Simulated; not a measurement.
The numbers below are computed, except where a source is named.
Task: The lawrencium ion Lr3+ is in [Rn] 5f14. Level of theory: Dirac Kohn-Sham, relativistic LDA (MacDonald-Vosko exchange, VWN5 correlation), spin-unpolarised, spherical densities, finite nucleus; Fermi nuclear charge, rms radius of each element as measured or else 0.836 A^(1/3) + 0.57 fm (a radial shooting solver on a logarithmic mesh with Libxc functionals). Sub-shells are occupied by j as written (lower j first in brackets). One electron is removed from 6p1/2, 5f5/2, 6p3/2, 5f7/2 in turn, with full relaxation. Which removal costs least, and what does each cost?

Result: 5f7/2 45.061 eV; 5f5/2 47.869 eV; 6p3/2 58.213 eV; 6p1/2 77.590 eV. The 5f7/2 electron leaves first.

Timing: 5 timed runs behind this took 0.27 to 0.41 s of wall time each (median 0.3 s), on one thread (processor not recorded).
